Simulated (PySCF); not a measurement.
H$_{2}$ISi, charge +1, singlet, geometry from GFN2-xTB (a state made from the parent by changing its charge) (core potentials on I); PySCF with PBE0/def2-SVP.

PySCF was given this input:
```python
from pyscf import gto, scf, dft

mol = gto.Mole()
mol.atom = '''
    Si   -1.820006    0.046321   -0.023827
    I     0.575991   -0.014659    0.007541
    H    -2.491466    1.336256   -0.022969
    H    -2.555951   -1.207794   -0.043112
'''
mol.basis = 'def2-svp'
mol.ecp = {'I': 'def2-svp'}
mol.charge = 1
mol.spin = 0
mol.verbose = 4
mol.build()

mf = dft.RKS(mol)
mf.xc = 'pbe0'
mf.diis = False
mf.max_cycle = 100
mf.kernel()
```

It wrote (shortened):

```
PySCF version 2.14.0

[INPUT] verbose = 4
[INPUT] num. atoms = 4
[INPUT] num. electrons = 40
[INPUT] charge = 1
[INPUT] spin (= nelec alpha-beta = 2S) = 0
[INPUT] symmetry False subgroup None
[INPUT] Mole.unit = angstrom
[INPUT] Symbol           X                Y                Z      unit          X                Y                Z       unit  Magmom
[...]
nuclear repulsion = 95.5594582097416
number of shells = 24
number of NR pGTOs = 111
number of NR cGTOs = 54
basis = def2-svp
ecp = {'I': 'def2-svp'}

******** <class 'pyscf.dft.rks.RKS'> ********
method = RKS
initial guess = minao
damping factor = 0
level_shift factor = 0
DIIS disabled
SCF conv_tol = 1e-09
SCF conv_tol_grad = None
SCF max_cycles = 100
direct_scf = True
direct_scf_tol = 1e-13
XC library pyscf.dft.libxc version 7.1.2
    S. Lehtola, C. Steigemann, M. J. T. Oliveira, and M. A. L. Marques,  SoftwareX 7, 1–5 (2018)
XC functionals = pbe0
    C. Adamo and V. Barone,  J. Chem. Phys. 110, 6158 (1999)
    M. Ernzerhof and G. E. Scuseria,  J. Chem. Phys. 110, 5029 (1999)
radial grids:
    Treutler-Ahlrichs [JCP 102, 346 (1995); DOI:10.1063/1.469408] (M4) radial grids

becke partition: Becke, JCP 88, 2547 (1988); DOI:10.1063/1.454033
pruning grids: <function nwchem_prune>
grids dens level: 3
symmetrized grids: False
atomic radii adjust function: <function treutler_atomic_radii_adjust>
small_rho_cutoff = 0
Set gradient conv threshold to 3.16228e-05
Initial guess from minao.
tot grids = 60760
init E= -556.988139524246
[...]
cycle= 1 E= -586.056755646642  delta_E= -29.1  |g|= 2.98  |ddm|= 8.42
[...]
cycle= 2 E= -581.762484140677  delta_E= 4.29  |g|= 3.43  |ddm|= 10.4
[...]
cycle= 3 E= -576.870345866846  delta_E= 4.89  |g|= 3.01  |ddm|= 11.4
[...]
cycle= 4 E= -477.928304028461  delta_E= 98.9  |g|= 10.6  |ddm|=   16
[...]
cycle= 5 E= -468.682930370969  delta_E= 9.25  |g|= 11.1  |ddm|= 26.3
[...]
cycle= 6 E= -339.936349671983  delta_E=  129  |g|= 9.05  |ddm|= 33.5
[...]
cycle= 7 E= -462.769770840833  delta_E= -123  |g|= 18.9  |ddm|= 33.8
[...]
cycle= 8 E= -339.643618104111  delta_E=  123  |g|=  9.4  |ddm|= 33.8
[...]
cycle= 9 E= -462.739752563145  delta_E= -123  |g|= 18.9  |ddm|= 33.8
[...]
cycle= 10 E= -339.641761301161  delta_E=  123  |g|=  9.4  |ddm|= 33.8
[...]
cycle= 11 E= -462.739592489062  delta_E= -123  |g|= 18.9  |ddm|= 33.8
[...]
cycle= 12 E= -339.641749968289  delta_E=  123  |g|=  9.4  |ddm|= 33.8
[...]
cycle= 13 E= -462.739591574654  delta_E= -123  |g|= 18.9  |ddm|= 33.8
[...]
[...]
[...]
cycle= 69 E= -462.739591569187  delta_E= -123  |g|= 18.9  |ddm|= 33.8
[...]
cycle= 70 E= -339.641749897963  delta_E=  123  |g|=  9.4  |ddm|= 33.8
[...]
cycle= 71 E= -462.739591569187  delta_E= -123  |g|= 18.9  |ddm|= 33.8
[...]
cycle= 72 E= -339.641749897964  delta_E=  123  |g|=  9.4  |ddm|= 33.8
[...]
cycle= 73 E= -462.739591569187  delta_E= -123  |g|= 18.9  |ddm|= 33.8
[...]
cycle= 74 E= -339.641749897964  delta_E=  123  |g|=  9.4  |ddm|= 33.8
[...]
cycle= 75 E= -462.739591569187  delta_E= -123  |g|= 18.9  |ddm|= 33.8
[...]
cycle= 76 E= -339.641749897963  delta_E=  123  |g|=  9.4  |ddm|= 33.8
[...]
cycle= 77 E= -462.739591569187  delta_E= -123  |g|= 18.9  |ddm|= 33.8
[...]
cycle= 78 E= -339.641749897963  delta_E=  123  |g|=  9.4  |ddm|= 33.8
[...]
cycle= 79 E= -462.739591569187  delta_E= -123  |g|= 18.9  |ddm|= 33.8
[...]
cycle= 80 E= -339.641749897963  delta_E=  123  |g|=  9.4  |ddm|= 33.8
[...]
cycle= 81 E= -462.739591569187  delta_E= -123  |g|= 18.9  |ddm|= 33.8
[...]
cycle= 82 E= -339.641749897964  delta_E=  123  |g|=  9.4  |ddm|= 33.8
[...]
cycle= 83 E= -462.739591569187  delta_E= -123  |g|= 18.9  |ddm|= 33.8
[...]
cycle= 84 E= -339.641749897962  delta_E=  123  |g|=  9.4  |ddm|= 33.8
[...]
cycle= 85 E= -462.739591569187  delta_E= -123  |g|= 18.9  |ddm|= 33.8
[...]
cycle= 86 E= -339.641749897964  delta_E=  123  |g|=  9.4  |ddm|= 33.8
[...]
cycle= 87 E= -462.739591569187  delta_E= -123  |g|= 18.9  |ddm|= 33.8
[...]
cycle= 88 E= -339.641749897964  delta_E=  123  |g|=  9.4  |ddm|= 33.8
[...]
cycle= 89 E= -462.739591569187  delta_E= -123  |g|= 18.9  |ddm|= 33.8
[...]
cycle= 90 E= -339.641749897963  delta_E=  123  |g|=  9.4  |ddm|= 33.8
[...]
cycle= 91 E= -462.739591569187  delta_E= -123  |g|= 18.9  |ddm|= 33.8
[...]
cycle= 92 E= -339.641749897962  delta_E=  123  |g|=  9.4  |ddm|= 33.8
[...]
cycle= 93 E= -462.739591569187  delta_E= -123  |g|= 18.9  |ddm|= 33.8
[...]
cycle= 94 E= -339.641749897963  delta_E=  123  |g|=  9.4  |ddm|= 33.8
[...]
cycle= 95 E= -462.739591569187  delta_E= -123  |g|= 18.9  |ddm|= 33.8
[...]
cycle= 96 E= -339.641749897963  delta_E=  123  |g|=  9.4  |ddm|= 33.8
[...]
cycle= 97 E= -462.739591569187  delta_E= -123  |g|= 18.9  |ddm|= 33.8
[...]
cycle= 98 E= -339.641749897964  delta_E=  123  |g|=  9.4  |ddm|= 33.8
[...]
cycle= 99 E= -462.739591569187  delta_E= -123  |g|= 18.9  |ddm|= 33.8
[...]
cycle= 100 E= -339.641749897963  delta_E=  123  |g|=  9.4  |ddm|= 33.8
SCF not converged.
SCF energy = -339.641749897963
```

The run did not converge; its last values are not results.
